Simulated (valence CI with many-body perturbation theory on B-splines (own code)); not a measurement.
# Mt³⁶⁺: fill in the table

Calculated by relativistic CI+MBPT: five valence electrons over a frozen Dirac-Fock core [Xe] 4f14, a basis of 7 s, 7 p, 8 d, 6 f, 4 g, 1 h functions for each j, with the one-electron correlation potential Σ1, the two-electron term Σ2, the three-electron term Σ3, Breit, model QED; selected CI, second order for the rest (own B-spline code, finite nucleus).

The last digits are not significant, and no measured levels were compared; by estimate large intervals hold to a few tenths of a per cent, small ones and those within an open d or f shell to about a per cent. The list stops below the first excitations out of the core. Only levels of the ground parity were solved; by the run's estimate the other parity begins above the list, which can be wrong where configurations are misplaced.

```tsv
Level	E (eV)
(5d3/2^4 5d5/2) J=5/2	0.000
(5d3/2^3 5d5/2^2) J=5/2 [a]	28.899
(5d3/2^3 5d5/2^2) J=7/2 [a]	32.429
(5d3/2^3 5d5/2^2) J=3/2 [a]	32.912
(5d3/2^3 5d5/2^2) J=11/2	?
(5d3/2^3 5d5/2^2) J=9/2	34.688
(5d3/2^3 5d5/2^2) J=5/2 [b]	?
(5d3/2^3 5d5/2^2) J=1/2	?
(5d3/2^3 5d5/2^2) J=7/2 [b]	36.989
(5d3/2^3 5d5/2^2) J=3/2 [b]	42.453
(5d3/2^2 5d5/2^3) J=5/2 [a]	60.959
(5d3/2^2 5d5/2^3) J=7/2 [a]	63.770
(5d3/2^2 5d5/2^3) J=11/2	64.356
(5d3/2^2 5d5/2^3) J=9/2 [a]	64.736
(5d3/2^2 5d5/2^3) J=1/2 [a]	65.736
(5d3/2^2 5d5/2^3) J=13/2	?
(5d3/2^2 5d5/2^3) J=3/2 [a]	66.512
(5d3/2^2 5d5/2^3) J=5/2 [b]	?
(5d3/2^2 5d5/2^3) J=9/2 [b]	?
(5d3/2^2 5d5/2^3) J=7/2 [b]	69.260
```

Levels are named by their leading jj configuration (3d3/2^4 stands for four electrons in 3d with j = 3/2), which in mixed levels can hold well under half, so a name can repeat and another be missing. Letters in brackets count levels of one name in rising energy.

Q: The levels stand in rising order. What does the calculation give for the missing energies?

A: (5d3/2^3 5d5/2^2) J=11/2 33.327; (5d3/2^3 5d5/2^2) J=5/2 [b] 35.740; (5d3/2^3 5d5/2^2) J=1/2 36.943; (5d3/2^2 5d5/2^3) J=13/2 66.303; (5d3/2^2 5d5/2^3) J=5/2 [b] 66.721; (5d3/2^2 5d5/2^3) J=9/2 [b] 68.736.

Cost: the calculation behind this took 4.6 min of wall time on one thread of Arm Neoverse V2. The host was shared, so the time is rough.
